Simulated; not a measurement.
Species: Pa8+. Configuration: [Hg] 6p3. All-electron calculation, scalar-relativistic Kohn-Sham, r2SCAN, spin-polarised, spherical densities, finite nucleus; open shells are filled with parallel spins first (spin-orbit coupling, left out, can overturn this in heavy ions); meta-GGA in the generalised Kohn-Sham scheme; Fermi nuclear charge, rms radius 5.6995 fm. Program: a radial shooting solver on a logarithmic mesh with Libxc functionals.

Normalised radial functions P(r) = r R(r), r in bohr:

```
   r/bohr * 5p up, o 5p down (the largest magnitude, 1.2, reaches the edge; | marks zero, & curves that meet)
 0.001308                             &
 0.002031                             &
 0.003129                             |&
 0.004819                             |&
 0.007423                             |  &
  0.01143                             |   &
  0.01775                             |      &
  0.02735                             |        &
  0.04212                             |      &
  0.06489                           & |
  0.09995                 &           |
    0.154                       &     |
    0.239                             |              &
   0.3682                             |       &
   0.5672     &                       |
   0.8736  &                          |
    1.346                     &       |
    2.089                            &|
    3.218                             &
    4.957                             &
```

5p up: eigenvalue -302.91 eV, 3 radial nodes at r = 0.0605, 0.173, 0.412 bohr, <r> = 0.764 bohr, 90 % of the charge inside 1.09 bohr. 5p down: eigenvalue -302.48 eV, 3 radial nodes at r = 0.0605, 0.173, 0.412 bohr, <r> = 0.764 bohr, 90 % of the charge inside 1.08 bohr.

The calculation behind this took 0.3 s of wall time on one thread (processor not recorded).
